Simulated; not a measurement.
Isolated molecules relaxed with PBE0-D4/def2-TZVP; ΔE leaves out vibrations. CCSD(T)/CBS is the MP2 limit (def2-TZVPP, def2-QZVPP) plus CCSD(T) − MP2 in def2-TZVPP, frozen cores. Functionals use def2-TZVPP. B3LYP here is the variant with VWN-RPA as its local correlation; programs differ in this. HSE06 is defined as in plane-wave codes. Each species was taken in one conformer, which may not be the lowest.

Consider the ligand exchange at the Si–C bond: `BOC(O)[SiH3]` + `[OH][Al]([SH])[SH]` → `[SiH3][O][Al]([SH])[SH]` + `BOCO`.

| level | ΔE (kJ/mol) | difference from CCSD(T)/CBS |
| --- | --- | --- |
| LDA (SPW92) | -120.9 | 20.1 |
| PBE-D4 | -123.3 | 17.7 |
| revPBE-D4 | -121.0 | 20.0 |
| BLYP-D4 | -133.1 | 7.9 |
| r2SCAN-D4 | -138.9 | 2.1 |
| B97M-V | -146.9 | -5.9 |
| PBE0-D4 | -133.8 | 7.2 |
| B3LYP-D4 | -141.6 | -0.6 |
| r2SCAN0-D4 | -144.5 | -3.5 |
| HSE06-D4 | -133.7 | 7.3 |
| BHLYP-D4 | -154.9 | -13.9 |
| CAM-B3LYP-D4 | -146.0 | -5.0 |
| ωB97X-V | -140.1 | 0.9 |
| ωB97M-V | -138.5 | 2.5 |
| B2PLYP | -146.0 | -5.0 |
| revPBE | -126.2 | 14.8 |
| BLYP | -136.9 | 4.1 |
| r2SCAN | -139.1 | 1.9 |
| B3LYP | -144.1 | -3.1 |
| r2SCANh | -141.3 | -0.3 |
| r2SCAN0 | -144.6 | -3.6 |
| HSE06 | -134.6 | 6.4 |
| BHLYP | -155.9 | -14.9 |
| CAM-B3LYP | -146.9 | -5.9 |
| LC-ωPBE | -138.5 | 2.5 |
| RPA@PBE/def2-TZVPP | -141.9 | -0.9 |
| HF/def2-SVP | -168.3 | -27.3 |
| MP2/def2-SVP | -144.2 | -3.2 |
| CCSD/def2-SVP | -145.0 | -4.0 |
| CCSD(T)/def2-SVP | -141.4 | -0.4 |
| HF/def2-TZVPP | -172.4 | -31.4 |
| MP2/def2-TZVPP | -145.5 | -4.5 |
| SCS-MP2/def2-TZVPP | -150.1 | -9.1 |
| CCSD/def2-TZVPP | -147.4 | -6.4 |
| CCSD(T)/def2-TZVPP | -142.9 | -1.9 |
| HF/def2-QZVPP | -174.0 | -33.0 |
| MP2/def2-QZVPP | -145.1 | -4.1 |
| SCS-MP2/def2-QZVPP | -149.6 | -8.6 |
| HF/CBS(def2) | -174.3 | -33.3 |
| MP2/CBS(def2) | -143.7 | -2.7 |
| CCSD(T)/CBS | -141.0 | 0 |

Largest T1 diagnostic among the species: 0.014.

Leaving LDA and LC-ωPBE aside and taking each functional with its dispersion term where it has one, the values spread over 33.8 kJ/mol, from BHLYP-D4 to revPBE-D4. LDA lies +3.8 kJ/mol from PBE without D4. From BLYP to BHLYP (50 % exact exchange), in def2-TZVPP and without D4, ΔE moves by −19.0 kJ/mol.

CCSD(T)/CBS has its own doubt, a few kJ/mol and more with outer-core shells, so smaller differences from it don't rank the levels.

Wall-clock times of runs on species here (7 to 12 atoms): BLYP-D4/def2-TZVPP single point (4 runs), 2 to 2.6 s each; BHLYP-D4/def2-TZVPP single point (4 runs), 2.8 to 4.4 s each; CCSD(T)/def2-SVP single point (4 runs), 2.2 to 5.5 s each; r2SCAN0-D4/def2-TZVPP single point (4 runs), 4.7 to 7.5 s each; wB97M-V/def2-TZVPP single point (4 runs), 9.5 to 15 s each; PBE0-D4/def2-TZVP vibrational analysis (4 runs), 75 s to 2.7 min each. They ran on 2 to 4 threads of Arm Neoverse V1 or Intel Xeon Platinum 8375C (where recorded). Some hosts were shared, so the times are rough. The program was a development build.
